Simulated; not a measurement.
Input:

Input:
```yaml
crystal:
  periodic: [false, false, false]
  atoms:
    - {symbol: C, position_ang: [1.63505756, -0.21015665, -0.04690704]}
    - {symbol: C, position_ang: [1.27372635, 0.89967921, -0.74482816]}
    - {symbol: C, position_ang: [-0.15620186, 0.95564228, -0.61866444]}
    - {symbol: C, position_ang: [-0.58129060, -0.10841175, 0.13864972]}
    - {symbol: N, position_ang: [0.55203679, -0.82850438, 0.48873924]}
    - {symbol: C, position_ang: [-1.94188618, -0.52697741, 0.57295491]}
    - {symbol: H, position_ang: [1.91174909, 1.58469232, -1.27401518]}
    - {symbol: H, position_ang: [-0.79584568, 1.71033815, -1.04822920]}
    - {symbol: H, position_ang: [0.56602719, -1.66479431, 1.04416204]}
    - {symbol: H, position_ang: [-2.20561496, -1.52073483, 0.19895510]}
    - {symbol: H, position_ang: [-2.67868220, 0.17723033, 0.18812279]}
    - {symbol: H, position_ang: [-2.03832255, -0.54585500, 1.66259990]}
basis:
  gaussian:
    orbitals: def2-TZVPD
hamiltonian:
  xc: {name: wB97M-V}
magnetization: {spin_polarized: true, initial_magnetization: 1}
output: {forces: true}
```

Problem. Predict the final energy.

Solution. -248.77623 Eh (wB97M-V/def2-TZVPD). The basis has 276 functions.

It need not be the lowest isomer of its formula.
